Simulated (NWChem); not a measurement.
System: CH$_{6}$AlAsO; SMILES [CH3][Al]([OH])[AsH2]

Here is an NWChem input.

```
start job
memory heap 200 mb stack 900 mb global 1100 mb
geometry units angstroms noautoz
  Al     0.046184     0.987259    -0.030829
  As    -0.241947    -1.444009     0.051204
  H      0.755613    -1.636484    -1.096769
  H     -1.437840    -1.376030    -0.910609
  C     -1.413233     2.304519     0.078440
  H     -1.529143     2.837723    -0.874891
  H     -1.220203     3.062444     0.848775
  H     -2.376564     1.834295     0.307844
  O      1.694115     1.482374    -0.101971
  H      1.943413     2.415027    -0.076783
end
basis spherical
  * library 6-31g*
end
dft
  xc r2scan
  grid xfine
  iterations 150
  mulliken
end
task dft gradient
```

NWChem printed, in part:

```
             Northwest Computational Chemistry Package (NWChem) 7.3.0
             --------------------------------------------------------

 C1  symmetry detected

                             Geometry "geometry" -> ""
                             -------------------------

 Output coordinates in angstroms (scale by  1.889725989 to convert to a.u.)

  No.       Tag          Charge          X              Y              Z
 ---- ---------------- ---------- -------------- -------------- --------------
    1 Al                  13.0000     0.04926285     1.02600196    -0.00362961
    2 As                  33.0000    -0.02518855    -1.42199657     0.04709687
    3 H                    1.0000     1.04993491    -1.51253764    -1.04190563
    4 H                    1.0000    -1.16506625    -1.44967364    -0.98235846
    5 C                    6.0000    -1.52564787     2.20738066     0.02818551
    6 H                    1.0000    -1.63360650     2.73873228    -0.92711131
    7 H                    1.0000    -1.44559531     2.97085785     0.81292818
    8 H                    1.0000    -2.45481141     1.65108159     0.19827336
    9 O                    8.0000     1.64783895     1.66604103     0.02431795
   10 H                    1.0000     1.81112547     2.61678871     0.06950543

 Effective nuclear repulsion energy (a.u.)     297.9096623422

                                 NWChem DFT Module
                                 -----------------

 Summary of "ao basis" -> "ao basis" (spherical)
 ------------------------------------------------------------------------------
       Tag                 Description            Shells   Functions and Types
 ---------------- ------------------------------  ------  ---------------------
 Al                          6-31g*                  8       18   4s3p1d
 As                          6-31g*                 12       32   5s4p3d
 H                           6-31g*                  2        2   2s
 C                           6-31g*                  6       14   3s2p1d
 O                           6-31g*                  6       14   3s2p1d

            General Information
            -------------------
          SCF calculation type: DFT
          Wavefunction type:  closed shell.
          No. of atoms     :    10
          No. of electrons :    66
           Alpha electrons :    33
            Beta electrons :    33
          Charge           :     0
          Spin multiplicity:     1
          Use of symmetry is: off; symmetry adaption is: off
          Maximum number of iterations: 150
          AO basis - number of functions:    90
                     number of shells:    44
          Convergence on energy requested:  1.00D-06
          Convergence on density requested:  1.00D-05
          Convergence on gradient requested:  5.00D-04

              XC Information
              --------------
                      r^2SCAN Method XC Functional
               r^2SCAN metaGGA Exchange Functional  1.000
                     r^2SCAN Correlation Potential  1.000

             Grid Information
             ----------------
          Grid used for XC integration:  xfine
          Radial quadrature: Mura-Knowles
          Angular quadrature: Lebedev.
          Tag              B.-S. Rad. Rad. Pts. Rad. Cut. Ang. Pts.
          ---              ---------- --------- --------- ---------
          Al                  1.25      125          11.0      1454
          As                  1.15      160          12.0      1454
          H                   0.35      100          13.0      1202
          C                   0.70      100          12.0      1454
          O                   0.60      100          11.0      1454
          Grid pruning is: on
          Number of quadrature shells:  1085
          Spatial weights used:  Erf1

      Superposition of Atomic Density Guess
      -------------------------------------

 Sum of atomic energies:       -2591.10809999

      Non-variational initial energy
      ------------------------------

 Total energy =   -2592.373020
 1-e energy   =   -4199.818693
 2-e energy   =    1309.536011
 HOMO         =      -0.273746
 LUMO         =       0.005809

     ---------------------------------------------
      Total Density - Mulliken Population Analysis
     ---------------------------------------------

    Atom       Charge   Shell Charges
 -----------   ------   -------------------------------------------------------
    1 Al  13    11.91   2.00  2.00  5.97  0.77  0.68  0.21  0.14  0.13
    2 As  33    33.39   2.00  2.00  6.00  2.00  5.99  1.42  2.50  0.38  1.03  6.91  2.95  0.20
    3 H    1     0.90   0.41  0.48
    4 H    1     0.90   0.41  0.49
    5 C    6     7.09   2.00  0.73  2.13  0.73  1.49  0.02
    6 H    1     0.74   0.45  0.29
    7 H    1     0.74   0.45  0.29
    8 H    1     0.74   0.45  0.29
    9 O    8     9.16   2.00  0.94  3.20  0.92  2.10  0.01
   10 H    1     0.44   0.35  0.09

   convergence    iter        energy       DeltaE   RMS-Dens  Diis-err
 ---------------- ----- ----------------- --------- --------- ---------
 d= 0,ls=0.0,diis     1  -2594.8048856970 -2.89D+03  1.75D-02  7.67D-01
 d= 0,ls=0.0,diis     2  -2594.5543918162  2.50D-01  1.26D-02  3.06D+00
 d= 0,ls=0.0,diis     3  -2594.8851403293 -3.31D-01  2.30D-03  6.85D-02
 d= 0,ls=0.0,diis     4  -2594.8909781055 -5.84D-03  1.03D-03  1.34D-02
 d= 0,ls=0.0,diis     5  -2594.8925995662 -1.62D-03  2.48D-04  9.38D-04
  Resetting Diis
 d= 0,ls=0.0,diis     6  -2594.8927226375 -1.23D-04  7.19D-05  3.68D-05
 d= 0,ls=0.0,diis     7  -2594.8927258955 -3.26D-06  5.83D-05  4.82D-06
 d= 0,ls=0.0,diis     8  -2594.8927252138  6.82D-07  3.19D-05  1.14D-05
 d= 0,ls=0.0,diis     9  -2594.8927265438 -1.33D-06  3.52D-06  1.28D-07
 d= 0,ls=0.0,diis    10  -2594.8927265573 -1.35D-08  9.00D-07  2.09D-08

         Total DFT energy =    -2594.892726557318
      One electron energy =    -4204.703486665718
           Coulomb energy =     1429.805486634896
    Exchange-Corr. energy =     -117.904388868737
 Nuclear repulsion energy =      297.909662342240

 Numeric. integr. density =       65.999999968722

                       DFT Final Molecular Orbital Analysis
                       ------------------------------------

 Vector   31  Occ=2.000000D+00  E=-2.772065D-01
              MO Center=  1.3D+00,  1.5D+00, -4.4D-02, r^2= 1.9D+00
   Bfn.  Coefficient  Atom+Function         Bfn.  Coefficient  Atom+Function
  ----- ------------  ---------------      ----- ------------  ---------------
    79      0.514063   9 O  pz               83      0.396412   9 O  pz
    77     -0.242638   9 O  px               81     -0.168913   9 O  px
     9      0.116952   1 Al pz               30     -0.112654   2 As py
    57     -0.103115   5 C  px                7      0.101829   1 Al px
    13      0.083840   1 Al pz               61     -0.072746   5 C  px

 Vector   32  Occ=2.000000D+00  E=-2.646057D-01
              MO Center=  1.3D-01,  6.1D-01,  5.1D-02, r^2= 5.2D+00
   Bfn.  Coefficient  Atom+Function         Bfn.  Coefficient  Atom+Function
  ----- ------------  ---------------      ----- ------------  ---------------
    31      0.319520   2 As pz               77     -0.271198   9 O  px
    28     -0.254457   2 As s                57     -0.220506   5 C  px
    79     -0.207412   9 O  pz               32      0.201087   2 As s
    81     -0.191315   9 O  px                7      0.166887   1 Al px
    83     -0.163523   9 O  pz               61     -0.153396   5 C  px

 Vector   33  Occ=2.000000D+00  E=-2.208663D-01
              MO Center= -2.0D-01, -6.7D-01,  5.2D-02, r^2= 4.2D+00
   Bfn.  Coefficient  Atom+Function         Bfn.  Coefficient  Atom+Function
  ----- ------------  ---------------      ----- ------------  ---------------
    30      0.506733   2 As py                8     -0.247917   1 Al py
    28      0.230540   2 As s                34      0.225072   2 As py
    31     -0.215444   2 As pz               26     -0.211741   2 As py
    57     -0.159081   5 C  px               58      0.146591   5 C  py
    61     -0.122033   5 C  px                6      0.112490   1 Al s

 Vector   34  Occ=0.000000D+00  E=-3.037027D-02
              MO Center=  2.9D-02,  8.1D-01, -2.6D-01, r^2= 4.3D+00
   Bfn.  Coefficient  Atom+Function         Bfn.  Coefficient  Atom+Function
  ----- ------------  ---------------      ----- ------------  ---------------
    13      0.548026   1 Al pz                9      0.544852   1 Al pz
    52      0.258277   3 H  s                83     -0.214035   9 O  pz
    70      0.210888   6 H  s                79     -0.206030   9 O  pz
    72     -0.200993   7 H  s                 5     -0.182147   1 Al pz
    10     -0.172423   1 Al s                32     -0.154032   2 As s

[...]

                         DFT ENERGY GRADIENTS

    atom               coordinates                        gradient
                 x          y          z           x          y          z
   1 Al      0.093093   1.938863  -0.006859    0.000086   0.001158   0.000272
   2 As     -0.047599  -2.687184   0.089000    0.000163  -0.002698   0.002123
   3 H       1.984089  -2.858282  -1.968916    0.001455  -0.000562  -0.001205
   4 H      -2.201656  -2.739486  -1.856388   -0.001690  -0.000379  -0.001201
   5 C      -2.883056   4.171345   0.053263   -0.002121   0.002076  -0.000057
   6 H      -3.087069   5.175454  -1.751986    0.000165  -0.000334   0.000369
   7 H      -2.731779   5.614107   1.536212   -0.000005  -0.000480  -0.000280
   8 H      -4.638921   3.120092   0.374682    0.000610   0.000155  -0.000038
   9 O       3.113964   3.148361   0.045954    0.000866   0.000329  -0.000039
  10 H       3.422531   4.945014   0.131346    0.000471   0.000736   0.000055
```

Level: r2SCAN/6-31G* (spherical d). All runs use the structure optimised with B3LYP/6-31G* (spherical d).
